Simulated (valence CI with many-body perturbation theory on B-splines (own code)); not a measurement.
## Fr54+: calculated level list

Level of theory: configuration interaction combined with many-body perturbation theory (CI+MBPT): five valence electrons over a frozen Dirac-Fock core [Ar] 3d10, radial functions for each j: 11 s, 11 p, 10 d, 8 f, 5 g, 2 h, with the one-electron correlation potential Σ1 (screened to all orders), the two-electron term Σ2, the three-electron term Σ3, Breit, model QED; selected single and double excitations, second order for the rest, scaled by the run's own slope (own B-spline code, finite nucleus).

No measured spectrum was set against this ion. As an estimate, large intervals hold to a few tenths of a per cent, small ones and those within an open d or f shell to about a per cent. Among the levels kept, up to 2100 cm⁻¹ of a level comes from second order outside the variational space, and about a tenth of that is noise between levels of different J, which matters for small intervals.

Levels 1 to 45 of 171, with energies above the lowest level, (4s^2 4p1/2^2 4p3/2) J=3/2. "Leading %" is the weight of the configuration and term that name the level; weights of strongly mixed levels are sums over their largest components and can fall short, so below about 35 % the name and the second component can differ from the true leading terms, or belong to a minority configuration. In the jj column 3d3/2^4 stands for four electrons in 3d with j = 3/2. Lifetimes count E1, E2, E3, M1 and M2 decay at the calculated energies, and are blank where another channel may lead or the interval is too uncertain; long ones can be off by a factor of two.

```tsv
No.	Configuration	Term	J	E (× 10³ cm⁻¹)	Leading %	Leading jj	Lifetime	Second component
1	4s2 4p3	2P°	3/2	0.00	48	4s^2 4p1/2^2 4p3/2 (99 %)		27 % 4s2 4p3 2D°
2	4s2 4p2 4d	2D	3/2	1624.0	41	4s^2 4p1/2^2 4d3/2 (99 %)	28.8 ps	34 % 4s2 4p2 4d 4F
3	4s2 4p3	4S°	3/2	1776.2	55	4s^2 4p1/2 4p3/2^2 (99 %)	9.75 ns	44 % 4s2 4p3 2D°
4	4s2 4p3	2D°	5/2	1830.9	99	4s^2 4p1/2 4p3/2^2 (99 %)	38.9 ns	
5	4s2 4p3	2P°	1/2	1901.2	99	4s^2 4p1/2 4p3/2^2 (99 %)	15.7 ns	
6	4s2 4p2 4d	2D	5/2	2078.8	33	4s^2 4p1/2^2 4d5/2 (98 %)	2.03 ps	20 % 4s2 4p2 4d 4D
7	4s 4p4	4P	5/2	2857.5	68	4s 4p1/2^2 4p3/2^2 (95 %)	2.12 ps	28 % 4s 4p4 2D
8	4s 4p4	2S	1/2	3012.1	60	4s 4p1/2^2 4p3/2^2 (94 %)	993 fs	26 % 4s 4p4 4P
9	4s 4p4	2P	3/2	3028.1	44	4s 4p1/2^2 4p3/2^2 (90 %)	526 fs	32 % 4s 4p4 2D
10	4s2 4p2 4d	4F	5/2	3390.0	46	4s^2 4p1/2 4p3/2 4d3/2 (98 %)	44.4 ps	45 % 4s2 4p2 4d 2F
11	4s2 4p2 4d	4F	3/2	3397.7	39	4s^2 4p1/2 4p3/2 4d3/2 (98 %)	4.52 ps	27 % 4s2 4p2 4d 4D
12	4s2 4p2 4d	4D	1/2	3398.5	80	4s^2 4p1/2 4p3/2 4d3/2 (99 %)	42.4 ps	15 % 4s2 4p2 4d 2P
13	4s2 4p2 4d	2G	7/2	3446.9	53	4s^2 4p1/2 4p3/2 4d3/2 (98 %)	299 ps	26 % 4s2 4p2 4d 2F
14	4s2 4p2 4d	2D	5/2	3596.6	37	4s^2 4p1/2 4p3/2 4d3/2 (95 %)	222 fs	24 % 4s2 4p2 4d 2F
15	4s2 4p2 4d	2D	3/2	3615.7	35	4s^2 4p1/2 4p3/2 4d3/2 (91 %)	164 fs	26 % 4s2 4p2 4d 2P
16	4s2 4p2 4d	2P	1/2	3624.7	38	4s^2 4p1/2 4p3/2 4d3/2 (95 %)	202 fs	34 % 4s2 4p2 4d 4P
17	4s2 4p3	2P°	3/2	3687.4	51	4s^2 4p3/2^3 (99 %)	3.15 ns	28 % 4s2 4p3 2D°
18	4s2 4p2 4d	4D	7/2	3772.2	48	4s^2 4p1/2 4p3/2 4d5/2 (99 %)	639 ps	36 % 4s2 4p2 4d 4F
19	4s2 4p2 4d	2G	9/2	3834.6	63	4s^2 4p1/2 4p3/2 4d5/2 (99 %)	238 ns	36 % 4s2 4p2 4d 4F
20	4s2 4p2 4d	2P	3/2	3836.3	46	4s^2 4p1/2 4p3/2 4d5/2 (97 %)	2.84 ps	24 % 4s2 4p2 4d 4P
21	4s2 4p2 4d	2F	5/2	3857.0	35	4s^2 4p1/2 4p3/2 4d5/2 (97 %)	2.86 ps	28 % 4s2 4p2 4d 2D
22	4s2 4p2 4f	2F°	5/2	3869.1	39	4s^2 4p1/2^2 4f5/2 (97 %)	2.51 ps	30 % 4s2 4p2 4f 4G°
23	4s2 4p2 4d	2D	5/2	3965.2	38	4s^2 4p1/2 4p3/2 4d5/2 (95 %)	698 fs	37 % 4s2 4p2 4d 4P
24	4s2 4p2 4d	2F	7/2	3974.6	62	4s^2 4p1/2 4p3/2 4d5/2 (97 %)	989 fs	17 % 4s2 4p2 4d 4F
25	4s2 4p2 4d	2D	3/2	4000.9	61	4s^2 4p1/2 4p3/2 4d5/2 (98 %)	1.44 ps	21 % 4s2 4p2 4d 2P
26	4s2 4p2 4f	2F°	7/2	4005.3	35	4s^2 4p1/2^2 4f7/2 (97 %)	3.56 ps	17 % 4s2 4p2 4f 4F°
27	4s2 4p2 4d	2P	1/2	4016.2	56	4s^2 4p1/2 4p3/2 4d5/2 (97 %)	1.12 ps	36 % 4s2 4p2 4d 2S
28	4s 4p3 4d	4D°	5/2	4455.8	29	4s 4p1/2^2 4p3/2 4d3/2 (96 %)	13.6 ps	19 % 4s 4p3 4d 6D°
29	4s 4p3 4d	4D°	3/2	4462.5	27	4s 4p1/2^2 4p3/2 4d3/2 (97 %)	6.90 ps	23 % 4s 4p3 4d 6D°
30	4s 4p3 4d	4P°	1/2	4464.8	47	4s 4p1/2^2 4p3/2 4d3/2 (97 %)	16.2 ps	28 % 4s 4p3 4d 6D°
31	4s 4p3 4d	4F°	7/2	4510.2	23	4s 4p1/2^2 4p3/2 4d3/2 (92 %)	12.8 ps	16 % 4s 4p3 4d 6D°
32	4s 4p3 4d	2D°	3/2	4601.7	31	4s 4p1/2^2 4p3/2 4d3/2 (89 %)	969 fs	13 % 4s 4p3 4d 4F°
33	4s 4p3 4d	4D°	1/2	4668.1	47	4s 4p1/2^2 4p3/2 4d3/2 (95 %)	575 fs	27 % 4s 4p3 4d 2P°
34	4s 4p3 4d	2F°	5/2	4669.2	33	4s 4p1/2^2 4p3/2 4d3/2 (93 %)	448 fs	22 % 4s 4p3 4d 4G°
35	4s 4p4	4P	3/2	4688.6	76	4s 4p1/2 4p3/2^3 (94 %)	669 fs	15 % 4s 4p4 2D
36	4s 4p4	2D	5/2	4776.7	67	4s 4p1/2 4p3/2^3 (93 %)	656 fs	27 % 4s 4p4 4P
37	4s 4p3 4d	4F°	9/2	4828.4	49	4s 4p1/2^2 4p3/2 4d5/2 (98 %)	24.7 ps	28 % 4s 4p3 4d 6D°
38	4s 4p4	2P	1/2	4885.0	58	4s 4p1/2 4p3/2^3 (92 %)	295 fs	33 % 4s 4p4 4P
39	4s 4p4	2P	3/2	4895.7	45	4s 4p1/2 4p3/2^3 (91 %)	301 fs	42 % 4s 4p4 2D
40	4s 4p3 4d	4D°	5/2	4922.8	30	4s 4p1/2^2 4p3/2 4d5/2 (96 %)	1.46 ps	20 % 4s 4p3 4d 4P°
41	4s 4p3 4d	2F°	7/2	4978.2	32	4s 4p1/2^2 4p3/2 4d5/2 (91 %)	1.45 ps	16 % 4s 4p3 4d 4D°
42	4s 4p3 4d	2D°	3/2	4983.7	35	4s 4p1/2^2 4p3/2 4d5/2 (90 %)	1.83 ps	18 % 4s 4p3 4d 4D°
43	4s 4p3 4d	4D°	7/2	5048.4	30	4s 4p1/2^2 4p3/2 4d5/2 (92 %)	583 fs	26 % 4s 4p3 4d 2F°
44	4s2 4p 4d2	4G°	5/2	5056.7	50	4s^2 4p1/2 4d3/2^2 (94 %)	568 fs	34 % 4s2 4p 4d2 2F°
45	4s 4p3 4d	2P°	1/2	5094.0	48	4s 4p1/2^2 4p3/2 4d5/2 (96 %)	1.40 ps	33 % 4s 4p3 4d 4D°
```

The ionisation energy to 4s2 4p2 3P_0 of the next ion comes out as 3259.4 eV (NIST: 3257 ± 5 eV (theoretical)). All 171 levels together are meant to be complete up to 7225.2 × 10³ cm⁻¹.

Run time: the calculation behind this took 3.7 min (wall time) on one thread of Intel Xeon 6975P-C (Granite Rapids). The host was shared with other jobs, which can slow a run.
